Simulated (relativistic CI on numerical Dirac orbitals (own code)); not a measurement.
# K3+ to Fr3+: a trend down a group

These numbers are calculated, not measured: Dirac-Coulomb-Breit CI, KLI orbitals optimised for each configuration, model QED, valence Slater integrals scaled by 0.85 (own radial code, finite nucleus).

Each species is treated in one configuration, given outside its closed core. Radial values are for the open shell of highest l, unscaled and averaged over j; ζ includes the Breit term. Labels give the leading LS character, summed over repeated terms.

```csv
Ion,Configuration,Its lowest level,LS weight (%),g_J,g√(J(J+1)),ζ (cm⁻¹),⟨r⟩ (bohr),⟨r²⟩ (bohr²)
K3+,3p⁴,?,?,?,?,?,?,?
Rb3+,4p⁴,³P2,95,1.477,3.62,5432,1.584,2.858
Cs3+,5p⁴,³P2,87,1.438,3.52,10250,1.933,4.203
Fr3+,6p⁴,³P2,76,1.378,3.38,29540,2.084,4.865
```

Task: Fill in the row of K3+.

Result: Its lowest level ³P2; LS weight (%) 100; g_J 1.499; g√(J(J+1)) 3.67; ζ (cm⁻¹) 1612; ⟨r⟩ (bohr) 1.301; ⟨r²⟩ (bohr²) 1.967.

Run times: 4 timed runs behind this took 0.08 to 0.24 s of wall time each, on one thread (processor not recorded).
